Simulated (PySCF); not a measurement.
Choosing a molecule for a target property.

Species are written as SMILES; each is one conformer at its optimised geometry, gas phase, non-relativistic unless stated. Electronic properties by PySCF.

The conformers computed, where there is a choice (atom-mapped SMILES and torsion angles):
- `[CH3:1][c:2]1[cH:3][cH:4][o:5][c:6]1[NH:7][SiH3:8]`: O5–C6–N7–Si8 1°
- `[NH2:1][C:2](=[O:3])[C:4]1=[CH:5][C@@H:6]([SiH3:7])[CH2:8]1`: N1–C2–C4–C5 180°, H–N1–C2–O3 1°, H–N1–C2–O3 179°
- `[CH2:1]=[C:2]1[SiH2:3][C@@H:4]1[NH:5][C:6]([CH3:7])=[O:8]`: Si3–C4–N5–C6 128°, C4–N5–C6–C7 180°
- `[CH3:1][C@@H:2]1[CH:3]=[C:4]([C:5]([NH2:6])=[O:7])[SiH2:8]1`: C3–C4–C5–N6 11°, H–N6–C5–C4 180°, H–N6–C5–C4 0°
- `[CH:1]#[C:2][SiH2:3][O:4][CH2:5]/[CH:6]=[N:7]\[CH3:8]`: C2–Si3–O4–C5 53°, Si3–O4–C5–C6 -165°, O4–C5–C6–N7 180°

The conformers of `O=C1CC=C([SiH3])CN1` aren't listed.

(1) Wanted: static isotropic polarisability above 96 au (CAM-B3LYP/def2-SVPD) and HOMO energy above -8.6 eV (CAM-B3LYP/def2-SVPD), at GFN2-xTB geometries. Which candidate meets both?
A. `NC(=O)C1=C[C@@H]([SiH3])C1`
B. `C=C1[SiH2][C@@H]1NC(=O)C`
C. `Cc1ccoc1N[SiH3]`
D. `O=C1NCC([SiH3])=CC1`

(2) Wanted: electronic spatial extent ⟨r²⟩ about the centre of nuclear charge above 1600 bohr² (CAM-B3LYP/def2-SVPD) and dipole moment below 4.1 D (CAM-B3LYP/def2-SVPD), at GFN2-xTB geometries. Which candidate meets both?
A. `NC(=O)C1=C[C@@H]([SiH3])C1`
B. `CC1=C(N[SiH3])OC=C1`
C. `C[C@@H]1C=C(C(N)=O)[SiH2]1`
D. `C#C[SiH2]OC/C=N\C`

## Answers

(1) B. Computed values:
| species | static isotropic polarisability | HOMO energy |
| --- | --- | --- |
| O=C1NCC([SiH3])=CC1 | 93.5 au | -8.51 eV |
| Cc1ccoc1N[SiH3] | 95.1 au | -6.55 eV |
| NC(=O)C1=C[C@@H]([SiH3])C1 | 96.7 au | -8.64 eV |
| C=C1[SiH2][C@@H]1NC(=O)C | 102.2 au | -7.80 eV |

(2) D. Computed values:
```
                   species  electronic spatial extent ⟨r²⟩ about the centre of nuclear charge  dipole moment
       CC1=C(N[SiH3])OC=C1                                                         1290 bohr²         1.30 D
C[C@@H]1C=C(C(N)=O)[SiH2]1                                                         1338 bohr²         4.17 D
NC(=O)C1=C[C@@H]([SiH3])C1                                                         1486 bohr²         4.01 D
         C#C[SiH2]OC/C=N\C                                                         1761 bohr²         2.63 D
```

Run times: 6 timed runs behind this (TDDFT CAM-B3LYP/def2-SVPD; inputs of 17 atoms) needed 75 s to 2 min of wall time each (median 95 s), on one thread of Arm Neoverse N1 or Arm Neoverse V1. The hosts were shared, so the times are rough.
